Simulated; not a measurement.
Harmonic frequencies (cm⁻¹) at PBE0-D4/def2-TZVP from the program: 66, 236, 237, 368, 421, 503, 579, 621, 692, 760, 806, 925, 966, 1178, 1196, 1233, 1390, 1419, 1776, 3200, 3303.

Task: Which molecule is it?
A. `FC(F)=CC(F)F`
B. `C=CCF`
C. `FCC(F)=C(F)F`
D. `C=C(F)C(F)(F)F`

Result: D.

Wall times of runs on species here: PBE0-D4/def2-TZVP vibrational analysis (4 runs), 89 s to 2.3 min each. They ran on 2 to 4 threads of various AMD EPYC and Arm Neoverse processors (where recorded). Some shared hosts; development build.
